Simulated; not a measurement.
Valence configurations of Rf3+ (all share [Rn]). Calculated with a radial shooting solver on a logarithmic mesh with Libxc functionals: Dirac Kohn-Sham, LDA (Slater exchange, Perdew-Wang correlation), spin-unpolarised, spherical densities, finite nucleus; open shells fill j = l - 1/2 first; Fermi nuclear charge, rms radius 5.95 fm (estimated from 0.836 A^(1/3) + 0.57 fm). Energies are relative to 5f14 7s1; eigenvalues in eV.

valence,E (eV),e(5f5/2),e(5f7/2),e(6d3/2),e(7p1/2),e(7s1/2)
5f14 7s1,0.000,-47.422,-44.409,-,-,-28.347
5f13 7s1 7p1,25.521,-56.200,-53.063,-,-24.236,-30.944
5f13.5 7s0.5 7p1,15.186,-52.289,-49.214,-,-23.483,-29.977
5f13 6d1 7s1,18.032,-52.807,-49.681,-29.853,-,-29.303
5f14 7p1,6.265,-48.456,-45.441,-,-22.690,-
5f12 7s2 7p1,50.638,-64.229,-60.971,-,-25.661,-32.796
5f13 7s2,18.838,-55.201,-52.067,-,-,-30.370
5f13.5 6d0.5 7s0.5 7p0.5,11.758,-50.616,-47.545,-29.405,-22.770,-29.152
5f11 7s2 7p2,89.565,-73.430,-70.047,-,-27.454,-35.074
5f14 6d1,0.399,-45.171,-42.165,-26.590,-,-

NIST lists [Rn] 5f14 7s1 as the ground configuration; this level of theory agrees among the configurations tried. The energies are those of spherical spin-averaged densities, not of single terms.

Run times: 10 timed runs behind this took 0.21 to 0.25 s of wall time each (median 0.23 s), on one thread (processor not recorded).
